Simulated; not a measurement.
Q: Valence configurations of Rf I (all share [Rn]). Calculated with a radial shooting solver on a logarithmic mesh with Libxc functionals: Dirac Kohn-Sham, PBEsol, spin-unpolarised, spherical densities, point nucleus; open shells are shared between the two j in proportion to 2j + 1. Order these by energy: 5f14 6d2 7s2; 5f13 6d3 7s2; 5f14 6d2 7s0.5 7p1.5; 5f14 6d2 7s1.5 7p0.5; 5f13 6d2 7s2 7p1; 5f13 6d5; 5f12 6d4 7s2; 5f14 6d2 7s1 7p1; 5f14 6d4; 5f12 6d5 7p1.

A: From the lowest, in eV above it: 5f14 6d2 7s2 0.000; 5f14 6d2 7s1.5 7p0.5 2.345; 5f14 6d2 7s1 7p1 4.774; 5f14 6d2 7s0.5 7p1.5 7.281; 5f14 6d4 7.587; 5f13 6d3 7s2 16.878; 5f13 6d2 7s2 7p1 19.187; 5f13 6d5 23.646; 5f12 6d4 7s2 37.939; 5f12 6d5 7p1 45.941. NIST lists [Rn] 5f14 6d2 7s2 as the ground configuration; this level of theory agrees among the configurations tried. The energies are those of spherical spin-averaged densities, not of single terms.

Run times: 10 timed runs behind this needed 0.24 to 0.27 s of wall time each (median 0.25 s), on one thread (processor not recorded).
